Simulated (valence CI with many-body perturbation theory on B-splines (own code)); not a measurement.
# Fl108+: electric-dipole lines

Level of theory: configuration interaction combined with many-body perturbation theory (CI+MBPT): four valence electrons over a frozen Dirac-Fock core [He], radial functions for each j: 11 s, 11 p, 10 d, 8 f, 5 g, 2 h, with the one-electron correlation potential Σ1, the two-electron term Σ2, the three-electron term Σ3, Breit, model QED; selected CI, second order for the rest, scaled by the run's own slope (own B-spline code, finite nucleus).

No measured spectrum was set against this ion. As an estimate, large intervals hold to a few tenths of a per cent, small ones and those within an open d or f shell to about a per cent. Among the levels kept, up to 1900 cm⁻¹ of a level comes from second order outside the variational space, and about a tenth of that is noise between levels of different J, which matters for small intervals. The start configuration was taken from a lighter ion of the sequence.

Lines 1 to 50 of 580 in falling wavelength, among levels below 368690 × 10³ cm⁻¹, chosen from the strongest by gf and those to the six lowest levels. Wavelengths and rates use the calculated energies. Electric multipoles are in the length gauge, E1 and E2 with the static RPA response of the core. Weak lines are less certain than strong ones. Lines between different terms over intervals too small for the method are left out, as are lines whose strength nearly cancels. The highest levels of a list are the least certain.

Levels are named by their leading jj configuration (3d3/2^4 stands for four electrons in 3d with j = 3/2), which in mixed levels can hold well under half, so a name can repeat and another be missing. Letters in brackets count levels of one name in rising energy.

| λ vac (nm) | Upper | Lower | A (s⁻¹) | S (a.u.) |
| --- | --- | --- | --- | --- |
| 76.36 | (2s^2 2p1/2 4f5/2) J=3 | (2s^2 2p1/2 4d5/2) J=3 | 2.41e+06 | 3.71e-03 |
| 75.19 | (2s 2p1/2^2 4f5/2) J=3 | (2s 2p1/2^2 4d5/2) J=3 | 2.51e+06 | 3.69e-03 |
| 38.54 | (2s 2p1/2^2 4p1/2) J=1 | (2s 2p1/2^2 4s) J=0 | 1.15e+08 | 9.76e-03 |
| 30.48 | (2s 2p1/2^2 4d3/2) J=1 | (2s 2p1/2^2 4p3/2) J=1 | 1.25e+08 | 5.23e-03 |
| 28.97 | (2s^2 2p1/2 4d3/2) J=2 | (2s^2 2p1/2 4p3/2) J=2 | 1.56e+08 | 9.36e-03 |
| 27.69 | (2s 2p1/2^2 4d3/2) J=2 | (2s 2p1/2^2 4p3/2) J=2 | 1.84e+08 | 9.62e-03 |
| 24.91 | (2s^2 2p1/2 4p1/2) J=1 | (2s^2 2p1/2 4s) J=1 | 8.56e+08 | 1.96e-02 |
| 23.49 | (2s^2 2p1/2 4p1/2) J=1 | (2s^2 2p1/2 4s) J=0 | 5.12e+08 | 9.82e-03 |
| 22.44 | (2s^2 2p1/2 4d3/2) J=1 | (2s^2 2p1/2 4p3/2) J=1 | 3.13e+08 | 5.24e-03 |
| 22.01 | (2s 2p1/2^2 4p1/2) J=0 | (2s 2p1/2^2 4s) J=1 | 1.89e+09 | 9.95e-03 |
| 21.27 | (2s 2p1/2^2 4p1/2) J=1 | (2s 2p1/2^2 4s) J=1 | 1.41e+09 | 2.00e-02 |
| 21.18 | (2s 2p1/2^2 3p1/2) J=1 | (2s 2p1/2^2 3s) J=0 | 1.58e+08 | 2.22e-03 |
| 16.88 | (2s 2p1/2 2p3/2 3p1/2) J=3 | (2s 2p1/2 2p3/2 3s) J=2 [b] | 4.66e+08 | 7.74e-03 |
| 15.58 | (2s 2p1/2 2p3/2 3p1/2) J=1 [a] | (2s 2p1/2 2p3/2 3s) J=1 [a] | 1.81e+08 | 1.01e-03 |
| 14.44 | (2s 2p1/2 2p3/2 3p1/2) J=2 [a] | (2s 2p1/2 2p3/2 3s) J=1 [a] | 5.10e+08 | 3.79e-03 |
| 14.16 | (2s^2 2p1/2 4p1/2) J=0 | (2s^2 2p1/2 4s) J=1 | 7.22e+09 | 1.01e-02 |
| 13.40 | (2s 2p1/2 2p3/2 3p1/2) J=2 [c] | (2s 2p1/2 2p3/2 3s) J=1 [c] | 1.52e+08 | 9.02e-04 |
| 13.35 | (2s 2p1/2 2p3/2 3p1/2) J=1 [b] | (2s 2p1/2 2p3/2 3s) J=1 [c] | 9.08e+08 | 3.20e-03 |
| 12.98 | (2s 2p1/2 2p3/2 3p1/2) J=0 | (2s 2p1/2 2p3/2 3s) J=1 [c] | 1.75e+09 | 1.89e-03 |
| 12.94 | (2s 2p1/2 2p3/2 3p1/2) J=2 [c] | (2s 2p1/2 2p3/2 3s) J=2 [c] | 4.95e+08 | 2.64e-03 |
| 12.89 | (2s 2p1/2 2p3/2 3p1/2) J=1 [b] | (2s 2p1/2 2p3/2 3s) J=2 [c] | 4.19e+08 | 1.33e-03 |
| 12.85 | (2s 2p1/2^2 3d3/2) J=1 | (2s 2p1/2^2 3p3/2) J=1 | 3.87e+08 | 1.22e-03 |
| 11.77 | (2s 2p1/2 2p3/2 3p1/2) J=2 [c] | (2s 2p1/2^2 4d5/2) J=2 | 3.76e+08 | 1.51e-03 |
| 11.73 | (2s 2p1/2 2p3/2 3p1/2) J=1 [b] | (2s 2p1/2^2 4d5/2) J=2 | 2.61e+08 | 6.25e-04 |
| 11.14 | (2s^2 2p1/2 3d3/2) J=2 | (2s^2 2p1/2 3p3/2) J=2 | 6.09e+08 | 2.08e-03 |
| 10.85 | (2s 2p1/2^2 3d3/2) J=2 | (2s 2p1/2^2 3p3/2) J=2 | 6.98e+08 | 2.20e-03 |
| 10.20 | (2s 2p1/2 2p3/2 3p1/2) J=1 [b] | (2s 2p1/2 2p3/2 3s) J=0 | 1.03e+09 | 1.62e-03 |
| 10.10 | (2s 2p1/2 2p3/2 3p1/2) J=2 [a] | (2s 2p1/2 2p3/2 3s) J=3 | 9.92e+08 | 2.52e-03 |
| 9.766 | (2s 2p1/2 2p3/2 3p1/2) J=2 [c] | (2s 2p1/2 2p3/2 3s) J=1 [b] | 2.15e+09 | 4.94e-03 |
| 9.480 | (2s^2 2p1/2 3p1/2) J=1 | (2s^2 2p1/2 3s) J=1 | 3.89e+09 | 4.91e-03 |
| 9.418 | (2s^2 2p1/2 3p1/2) J=1 | (2s^2 2p1/2 3s) J=0 | 2.00e+09 | 2.48e-03 |
| 9.346 | (2s^2 2p1/2 3d3/2) J=1 | (2s^2 2p1/2 3p3/2) J=1 | 9.38e+08 | 1.13e-03 |
| 8.947 | (2s 2p1/2 2p3/2 3p1/2) J=3 | (2s 2p1/2 2p3/2 3s) J=3 | 3.23e+09 | 7.98e-03 |
| 8.608 | (2s 2p1/2^2 4f7/2) J=3 | (2s 2p1/2 2p3/2 3s) J=2 [c] | 9.55e+09 | 2.10e-02 |
| 8.567 | (2s 2p1/2 2p3/2 3p1/2) J=1 [a] | (2s 2p1/2 2p3/2 3s) J=2 [a] | 6.42e+09 | 5.98e-03 |
| 8.212 | (2s 2p1/2 2p3/2 3p1/2) J=2 [a] | (2s 2p1/2 2p3/2 3s) J=2 [a] | 3.92e+09 | 5.36e-03 |
| 8.076 | (2s 2p1/2^2 4f7/2) J=3 | (2s 2p1/2^2 4d5/2) J=2 | 2.08e+10 | 3.78e-02 |
| 7.923 | (2s 2p1/2^2 3p1/2) J=1 | (2s 2p1/2^2 3s) J=1 | 7.29e+09 | 5.37e-03 |
| 7.899 | (2s 2p1/2^2 4f7/2) J=4 | (2s 2p1/2^2 4d5/2) J=3 | 3.63e+10 | 7.94e-02 |
| 7.870 | (2s^2 2p1/2 4f7/2) J=4 | (2s^2 2p1/2 4d5/2) J=3 | 3.66e+10 | 7.93e-02 |
| 7.858 | (2s^2 2p1/2 4f7/2) J=3 | (2s^2 2p1/2 4d5/2) J=2 | 3.42e+10 | 5.74e-02 |
| 7.846 | (2s^2 2p1/2 4f7/2) J=3 | (2s^2 2p1/2 4d5/2) J=3 | 1.76e+09 | 2.94e-03 |
| 7.787 | (2s^2 2p3/2 3p1/2) J=2 | (2s^2 2p3/2 3s) J=1 | 5.51e+09 | 6.42e-03 |
| 7.761 | (2s 2p1/2^2 4f7/2) J=3 | (2s 2p1/2^2 4d5/2) J=3 | 1.81e+09 | 2.93e-03 |
| 7.702 | (2s^2 2p3/2 3p1/2) J=1 | (2s^2 2p3/2 3s) J=1 | 1.95e+09 | 1.32e-03 |
| 7.431 | (2s 2p1/2 2p3/2 3p1/2) J=3 | (2s 2p1/2 2p3/2 3s) J=2 [a] | 3.42e+08 | 4.85e-04 |
| 7.395 | (2s 2p1/2^2 3p1/2) J=0 | (2s 2p1/2^2 3s) J=1 | 1.31e+10 | 2.61e-03 |
| 6.938 | (2s^2 2p3/2 3p1/2) J=2 | (2s^2 2p3/2 3s) J=2 | 7.49e+09 | 6.17e-03 |
| 6.871 | (2s^2 2p3/2 3p1/2) J=1 | (2s^2 2p3/2 3s) J=2 | 1.29e+10 | 6.19e-03 |
| 6.391 | (2s^2 2p1/2 4f7/2) J=3 | (2s^2 2p3/2 3s) J=2 | 1.41e+09 | 1.27e-03 |

Cost: the calculation behind this needed 1.7 min (wall time) on one thread of Arm Neoverse V2. The host was shared with other jobs, which can slow a run.
